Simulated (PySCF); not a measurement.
## H₂InO₂, SMILES `[OH][In][OH]` (charge 0, multiplicity 2)

Level of theory: PBE-D3(BJ)/def2-TZVP (PySCF 2.14.0).

| Quantity | Value |
|---|---|
| highest occupied spin orbital | -5.57 eV |
| dipole moment | 2.24 D |
| total energy | -9298.60 eV |
| cost | about 4 core-minutes (a rough figure) |

Bonded distances (Å): O1–In2 2.041, O1–H4 0.977, In2–O3 2.049, O3–H5 0.974. Bond angles (°): In2–O1–H4 107.0, O1–In2–O3 113.5, In2–O3–H5 112.4.
Charge 0, spin multiplicity 2.
